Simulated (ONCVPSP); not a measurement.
## Plane-wave convergence, ONCV potential for curium (Cm)

Cm, optimised norm-conserving Vanderbilt (ONCV), made with ONCVPSP 4.0.1 (PBEsol, scalar-relativistic). Core [Xe] 4f14 5d10 5f7, reference 6s2 6p6 6d1.5 7s1.5. Waves: 6s+7s: rc 2.25 bohr, ncon 4, nbas 8, qcut 7 1/bohr, 2 projectors; 6p: rc 2.40 bohr, ncon 3, nbas 7, qcut 5.9 1/bohr, 2 projectors, debl 0.8 Ha; 6d: rc 3.25 bohr, ncon 5, nbas 10, qcut 4.9 1/bohr, 2 projectors, debl 2.3 Ha. Local part: polynomial inside 2.25 bohr (lpopt 5, dvloc0 6 Ha). Core correction: none.

In the p channel the program set the typed energies aside and used -0.940, 0.250 Ha.

**Question.** For each optimised wave give the share of its norm inside rc, the residual kinetic energy above qcut (Ha) and the cutoffs (Ha) for errors of 10, 1, 0.1 and 0.01 mHa per electron.

**Answer.**

| wave | norm inside rc | residual KE | 10 mHa | 1 mHa | 0.1 mHa | 0.01 mHa |
| --- | --- | --- | --- | --- | --- | --- |
| 6s | 0.969 | 2.2e-08 | 10.7 | 14.0 | 16.8 | 19.1 |
| 7s | 0.082 | 1.2e-08 | 8.6 | 12.9 | 16.2 | 18.9 |
| 6p | 0.891 | 3.2e-07 | 4.2 | 9.6 | 12.6 | 14.6 |
| p projector 2 | 0.125 | 4.7e-07 | 4.0 | 9.7 | 12.9 | 15.2 |
| 6d | 0.589 | 1.0e-08 | 4.0 | 5.8 | 7.2 | 8.5 |
| d projector 2 | 0.225 | 2.3e-06 | 5.7 | 7.7 | 8.8 | 9.9 |

The occupied waves need 14 Ha and 17 Ha for 1 and 0.1 mHa. 1 of 4 tests not solved or not reliable.

Time and hardware: the ONCVPSP run behind this took 5.3 s of wall time on one thread (processor not recorded).
